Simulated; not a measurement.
Results of a calculation; reference values are marked as such.
Bk4+, configuration [Hg] 5f7 6p4 6d2 (not the ground configuration). Level of theory: Dirac Kohn-Sham, exchange-only LDA, spin-unpolarised, spherical densities, finite nucleus; open shells fill j = l - 1/2 first; Fermi nuclear charge, rms radius 5.82 fm (estimated from 0.836 A^(1/3) + 0.57 fm) (a radial shooting solver on a logarithmic mesh with Libxc functionals).

Normalised radial functions P(r) = r R(r) (large component), r in bohr:

```
   r/bohr * 6p1/2, o 6p3/2, + 5f5/2 (the largest magnitude, 1.04, reaches the edge; | marks zero, & curves that meet)
 0.002419                             &*
 0.003279                             &*
 0.004479                             +o*
 0.006119                             +o*
 0.008293                             +o *
  0.01133                             + o *
  0.01535                             +  o *
  0.02098                             +   o*
  0.02843                             +    &
  0.03884                             |+* o
  0.05306                           * |&
  0.07191                       *  o  |  +
  0.09824                      *o     |     +
   0.1331                        o  * |         +
   0.1819                             |  o   *      +
   0.2465                             |        &   +
   0.3368                            *|   o +
   0.4601               *    o+       |
   0.6236        +        o  *        |
   0.8519  +                          | o        *
    1.155     +                       |                  o     *
    1.577              +              |                      *o
    2.138                     +       |           *   o
     2.92                          +  |  *  o
     3.99                            +*o
    5.407                             &
    7.387                             &
```

6p1/2: eigenvalue -76.791 eV, 4 radial nodes at r = 0.0477, 0.142, 0.328, 0.730 bohr, <r> = 1.42 bohr, 90 % of the charge inside 2.02 bohr. 6p3/2: eigenvalue -62.427 eV, 4 radial nodes at r = 0.0583, 0.163, 0.371, 0.826 bohr, <r> = 1.62 bohr, 90 % of the charge inside 2.31 bohr. 5f5/2: eigenvalue -50.283 eV, 1 radial node at r = 0.389 bohr, <r> = 1.09 bohr, 90 % of the charge inside 1.70 bohr.

Run time: the run behind this took 0.25 s of wall time on one thread (processor not recorded).
